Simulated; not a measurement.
AgCOF⁺, that is Ag(CO)F with one electron fewer. Total charge 1; doublet. Geometry PBE-D4/def2-TZVP, that of the neutral singlet; atoms count from 1.

| atom | x (Å) | y (Å) | z (Å) |
| --- | --- | --- | --- |
| Ag1 | -0.680 | 0.335 | 0.060 |
| C2 | 1.032 | -0.515 | -0.109 |
| O3 | 2.053 | -1.016 | -0.195 |
| F4 | -2.404 | 1.197 | 0.244 |

In the def2 sets Ag takes a core potential; there is no spin–orbit coupling.

Problem. Estimate the Mulliken populations from the PBE0/def2-TZVP orbitals of the program.

Solution. 
```tsv
atom	charge (e)	spin (α − β)	d electrons
Ag1	0.97	0.59	9.46
C2	0.13	-0.07	–
O3	0.14	0.00	–
F4	-0.23	0.48	–
```
Mulliken values depend strongly on the basis.

Problem. Where does the spin sit?

Solution. Summed by element: Ag 0.59, C -0.07, O 0.00, F 0.48, of 1 unpaired in all. Largest on single atoms: Ag1 0.59, F4 0.48, C2 -0.07.

Problem. And the Mayer bond orders between heavy atoms (over 0.3)?

Solution. Ag1–C2 0.70 (1.92 Å); Ag1–F4 0.73 (1.94 Å); C2–O3 2.54 (1.14 Å).
